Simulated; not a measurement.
Reaction (substitution at a C–N bond): `CC(C)NC(C)(C)C` + `O[Si]Cl` → `CC(C)(C)O[Si]Cl` + `CC(C)N`

Isolated molecules relaxed with PBE0-D4/def2-TZVP; ΔE leaves out vibrations. CCSD(T)/CBS is the MP2 limit (def2-TZVPP, def2-QZVPP) plus CCSD(T) − MP2 in def2-TZVPP, frozen cores. This one scheme is used for every species. DFT in def2-TZVPP. One conformer a species, not always the lowest.

CCSD(T)/CBS gives -1.3 kcal/mol.

Question: Another level gave -0.3 kcal/mol. Which?
A. BLYP/def2-TZVPP
B. MP2/def2-TZVPP
C. CAM-B3LYP-D4/def2-TZVPP
D. PBE-QIDH/def2-TZVPP

Answer: B. MP2/def2-TZVPP -0.3, CAM-B3LYP-D4 -3.2, PBE-QIDH -1.3, BLYP -5.0 kcal/mol.

Largest T1 diagnostic among the species: 0.014.

From BLYP to BHLYP (50 % exact exchange), in def2-TZVPP and without D4, ΔE moves by +1.2 kcal/mol. At CCSD(T), def2-SVP lies −1.0 kcal/mol from the extrapolated value and def2-TZVPP +0.2 kcal/mol. In def2-TZVPP, CCSD(T) changes the Hartree–Fock value by +4.1 kcal/mol (the triples alone add +0.3 kcal/mol) and MP2 changes it by +4.9 kcal/mol.

CCSD(T)/CBS has its own doubt, a few kJ/mol and more with outer-core shells, so smaller differences from it don't rank the levels.

Wall times of runs on species here: PBE0-D4/def2-TZVP vibrational analysis (3 runs), 26 s to 2.6 min each. They ran on 2 to 4 threads of AMD EPYC 7R13 or Arm Neoverse V2 (where recorded), plus one NVIDIA H100 GPU for one of the runs. Some shared hosts and GPUs; development build.
